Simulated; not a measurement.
Start from `C[Te]C=N` and change one element to get `CSC=N`.

PBE0-D4/def2-TZVP geometries, multiplicity 1. Each molecule was computed in one conformer, which needn't be the lowest.

Elements past krypton have def2 core potentials.

| property | `C[Te]C=N` |
| --- | --- |
| HOMO energy (ωB97M-V/def2-TZVPP) / eV | -8.12 |
| HOMO energy (PBE/def2-TZVPP) / eV | -5.10 |
| HOMO–LUMO gap (PBE/def2-TZVPP) / eV | 3.65 |
| size of the dipole moment (PBE/def2-TZVPP) / D | 2.77 |
| size of the dipole moment (ωB97M-V/def2-TZVPP) / D | 2.85 |
| HOMO–LUMO gap (PBE0/def2-TZVPP) / eV | 5.50 |

(1) Give the same properties after the change, and the shifts. (Estimate.)

Results:

(1) Computed: 
```json
{"property": "HOMO energy (ωB97M-V/def2-TZVPP) / eV", "`CSC=N`": "-8.98", "shift": "-0.86"}
{"property": "HOMO energy (PBE/def2-TZVPP) / eV", "`CSC=N`": "-5.74", "shift": "-0.64"}
{"property": "HOMO–LUMO gap (PBE/def2-TZVPP) / eV", "`CSC=N`": "4.55", "shift": "0.90"}
{"property": "size of the dipole moment (PBE/def2-TZVPP) / D", "`CSC=N`": "0.40", "shift": "-2.37"}
{"property": "size of the dipole moment (ωB97M-V/def2-TZVPP) / D", "`CSC=N`": "0.59", "shift": "-2.26"}
{"property": "HOMO–LUMO gap (PBE0/def2-TZVPP) / eV", "`CSC=N`": "6.70", "shift": "1.20"}
```

With PBE0 the HOMO falls by 0.78 eV and the LUMO rises by 0.42 eV, so the gap widens by about 1.20 eV. PBE moves the HOMO by -0.64 eV and ωB97M-V by -0.86 eV. Dipoles are sizes alone; their direction can turn.

Spin–orbit coupling is left out; it splits and shifts lone-pair levels of the heavy atoms by tenths of an eV.

Positive LUMOs are unbound, so they and the gaps depend on the basis.

Wall times of runs on species here (9 atoms): PBE0-D4/def2-TZVPP single point (2 runs), 1.6 to 2.5 s each on 2 to 4 threads; wB97M-V/def2-TZVPP single point (2 runs), 6.5 to 10 s each on 2 to 4 threads; B97M-V/def2-TZVPP single point, 8.5 s on 2 threads; PBE0-D4/def2-TZVP relaxation (2 runs), 23 to 38 s each on 2 to 4 threads; PBE0-D4/def2-TZVP vibrational analysis, 1.7 min on 2 threads. The processor was Arm Neoverse V2. The hosts were shared, so the times are rough. The program was a development build.
